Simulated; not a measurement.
Consider the formal loss of a carbene: `BN([SiH3])CC` → `BN(C)[SiH3]` + `[CH2]` (triplet).

Gas-phase electronic energies from the program, PBE0-D4/def2-TZVP geometries. CBS: MP2 limit from def2 TZ/QZ plus the TZ coupled-cluster correction, frozen cores. This one scheme is used for every species. DFT in def2-TZVPP. B3LYP here is the variant with VWN-RPA as its local correlation; programs differ in this. Triplets are unrestricted, without spin–orbit coupling. One conformer a species, not always the lowest.

CCSD(T)/CBS gives +4.59 eV.

(1) Another level gave +4.50 eV. Which?
A. B3LYP-D4/def2-TZVPP
B. ωB97X-V/def2-TZVPP
C. LDA (SPW92)/def2-TZVPP
D. r2SCAN/def2-TZVPP

Largest T1 diagnostic among the species: 0.012.

Results:

(1) A. B3LYP-D4 4.50, r2SCAN 4.31, LDA (SPW92) 5.34, ωB97X-V 4.69 eV.

From PBE to PBE0 (25 % exact exchange), in def2-TZVPP and without D4, ΔE moves by −0.07 eV. In def2-TZVPP, CCSD(T) changes the Hartree–Fock value by +1.44 eV (the triples alone add +0.12 eV) and MP2 changes it by +1.57 eV. The D4 term adds +0.13 eV with B3LYP and +0.07 eV with PBE0; it sums over pairs of atoms, weighted by their polarisabilities, and B3LYP, whose exchange is more repulsive, gets the larger term.

CCSD(T)/CBS has its own doubt, a few kJ/mol and more with outer-core shells, so smaller differences from it don't rank the levels.

Wall times of runs on species here (3 to 15 atoms): PBE0-D4/def2-TZVPP single point (3 runs), 0.5 to 7 s each; wB97X-V/def2-TZVPP single point (3 runs), 0.96 to 18 s each; PBE0-D4/def2-TZVP relaxation (3 runs), 2.4 to 71 s each; CCSD(T)/def2-TZVPP single point (3 runs), 1 s to 24 min each. They ran on 2 to 4 threads of AMD EPYC 7R13 or Arm Neoverse N1 (where recorded). Some hosts were shared, and the program was a development build.
